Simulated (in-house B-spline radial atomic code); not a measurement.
## Solving the quasi-particle equation for 5f up of the americium ion Am²⁺

Configuration [Rn] 5f7, highest spin, start PBE; correlation leaves out the 2 deepest shells. Computed with an all-electron radial atomic-structure program (B-spline basis): all electrons, scalar-relativistic (spin-free one-electron X2C), finite nucleus, each spin shell either full or empty, empty states to l = 9 with an (l + 1/2)⁻⁴ tail; G0W0 by contour deformation at full frequency.

At the mean-field level ε = -17.221 eV the matrix elements are Σx = -43.801 eV, v_xc = -36.737 eV and Σc(ε) = 0.173 eV, and the slope of the correlation self-energy is dΣc/dω = -0.1227. The quasi-particle energy solves E = ε + Σx − v_xc + Σc(E).

(1) What does the linearised equation give?

(2) How does that compare with the full solution and with static screening?

## Answers

(1) Z = 1/(1 − dΣc/dω) = 1/1.1227 = 0.8907. The first-order shift is Σx − v_xc + Σc(ε) = -43.801 − (-36.737) + (0.173) = -6.891 eV, so E ≈ ε + Z × shift = -17.221 + 0.8907 × (-6.891) = -23.359 eV.

(2) Solving the equation at full frequency dependence gives E = -23.210 eV, where Σc = 1.075 eV and the weight is 0.827; the linearised value is off by 149 meV. Leaving Z out would give -24.112 eV. Static COHSEX puts -4.097 eV in place of Σc and gives -28.382 eV, 5.17 eV deeper.

The calculation behind this took 13 s of wall time on one thread of Intel Xeon Platinum 8259CL (Skylake/Cascade Lake). The host was shared with other jobs, which can slow a run.
